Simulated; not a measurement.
The numbers below are computed, except where a source is named.
All-electron atom: Mn in [Ne] 3s2 3p5 3d5 4s2 5s1 (not the ground configuration).

Level of theory: scalar-relativistic Kohn-Sham, PBEsol, spin-unpolarised, spherical densities, finite nucleus; Fermi nuclear charge, rms radius 3.7057 fm (a radial shooting solver on a logarithmic mesh with Libxc functionals).

Energy parts (eV):
part                      energy
total                 -31428.752
kinetic                31772.614
electron-nucleus      -74799.696
Hartree                12964.679
exchange-correlation   -1366.348

Orbitals (lengths in bohr, moments of r in powers of bohr; r(max) is where P^2 peaks; r(90%) holds 90 % of the orbital's charge):
orbital  occ.  eigenvalue (eV)  r(90%)   r(max)       <r^4>   <1/r>
1s          2        -6438.611   0.109  0.03990  0.00006415   24.91
2s          2        -756.8281   0.434   0.2326     0.01490   5.303
2p          6        -643.7449   0.405   0.1883     0.01150   5.203
3s          2         -97.4316    1.26   0.7334       1.087   1.676
3p          5         -66.0401    1.37   0.7471       1.505   1.545
3d          5         -17.2638    1.84   0.7394       5.442   1.218
4s          2          -9.9991    3.95    2.268       105.2  0.4934
4p          0          -4.8209    5.22    2.745       324.7  0.3855
5s          1          -1.5472    11.5    7.286        7477  0.1552
4d          0          -0.5499    13.4    7.821       13740  0.1405

The highest occupied level is 5s at -1.547 eV. The configuration is held as typed, so some empty levels lie below it. The electron density at the nucleus is 1.325e+04 e/bohr^3 (large components only).

Time and hardware: the calculation behind this took 0.14 s of wall time on one thread (processor not recorded).
